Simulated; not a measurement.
Problem. These are the eigenvalues of the occupied orbitals of an atom or ion with whole-number occupations (eV). Calculated with a radial shooting solver on a logarithmic mesh with Libxc functionals: scalar-relativistic Kohn-Sham, PBEsol, spin-polarised, spherical densities, finite nucleus; Fermi nuclear charge, rms radius of each element as measured or else 0.836 A^(1/3) + 0.57 fm.

1s up: -217207.9
1s down: -217207.9
2s up: -45259.38
2s down: -45259.37
2p up: -32818.10
2p down: -32818.10
3s up: -12273.84
3s down: -12273.83
3p up: -8976.515
3p down: -8976.508
3d up: -7161.656
3d down: -7161.650
4s up: -3596.843
4s down: -3596.835
4p up: -2532.316
4p down: -2532.307
4d up: -1843.629
4d down: -1843.620
4f up: -1228.730
4f down: -1228.721
5s up: -984.9322
5s down: -984.9165
5p up: -625.9674
5p down: -625.9525
5d up: -370.4540
5d down: -370.4356
6s up: -206.2022
6s down: -206.1628
5f up: -140.1219
5f down: -140.0976
6p up: -103.1334
6p down: -103.0965
6d up: -31.2373
6d down: -31.1227
7s up: -24.7812
7s down: -24.4279
7p up: -6.4411
7p down: -5.9106

Which element is it, and in what charge state? The configuration may be excited. Open shells, if any, are filled with parallel spins first.

Solution. Z = 117, tennessine, charge 0: Ts in [Rn] 5f14 6d10 7s2 7p5. The list shows which subshells hold electrons but not how many an open one holds; the 1s level, -7982.2 hartree, gives Z - s = 126.4 by -(Z - s)^2/2, which with screening and relativity narrows Z to a few neighbours, and the depths of the outer levels then fix element, charge and occupations together.

Cost: the calculation behind this took 0.37 s (wall time) on one thread of Arm Neoverse V2. The host was shared with other jobs, which can slow a run.
